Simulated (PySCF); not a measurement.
Trends in electronic spectra. Level of theory: TDDFT PBE0/def2-SVPD, vertical, gas phase, core orbitals frozen in the response (PySCF). Geometries: GFN2-xTB; one conformer of each isolated species. Triplets are in the Tamm–Dancoff approximation.

Task: Rank by computed lowest singlet excitation energy, highest first.
A. `N#C[C@H]1CCCC[SiH2]1`
B. `FCC1=C(F)CNC1`
C. `CC[C@H](C#N)C(F)F`
D. `CO/C=P\n1cccc1`
E. `O=CCC(F)F`
F. `FC[C@@H]1O[C@@H]1F`
G. `FC(F)(F)[SiH]1N[SiH2]N1`

Result: F (8.36 eV), C (7.83 eV), A (7.20 eV), B (5.71 eV), G (5.35 eV), E (4.24 eV), D (3.99 eV).

```csv
SMILES,S1 (eV),HOMO (eV),α (au),LUMO (eV),f (S1),T1 (eV),S1 mainly
FC[C@@H]1O[C@@H]1F,8.36,-8.92,40.3,0.79,0.014,7.84,H→L (46%)
CC[C@H](C#N)C(F)F,7.83,-9.64,64.4,0.18,0.000,6.43,H-1→L+1 (51%)
N#C[C@H]1CCCC[SiH2]1,7.20,-8.17,94.9,0.29,0.001,6.26,H→L (62%)
FCC1=C(F)CNC1,5.71,-6.93,66.5,0.06,0.014,4.31,H→L (91%)
FC(F)(F)[SiH]1N[SiH2]N1,5.35,-7.57,75.4,-0.82,0.018,5.11,H→L (99%)
O=CCC(F)F,4.24,-8.04,42.0,-1.39,0.000,3.57,H→L (99%)
CO/C=P\n1cccc1,3.99,-6.13,112.2,-1.19,0.004,2.57,H-1→L (62%)
```

H and L stand for HOMO and LUMO.

Mean S1 by what the SMILES shows (count): single bonds only 6.86 eV (2); a double or triple bond but no aromatic ring 6.24 eV (4).

Timing: 7 timed runs behind this (TDDFT PBE0/def2-SVPD; inputs of 10 to 19 atoms) took 42 to 79 s of wall time each (median 48 s), on one thread of various Arm Neoverse and Intel Xeon processors (where recorded). Some hosts were shared, so the times are rough.
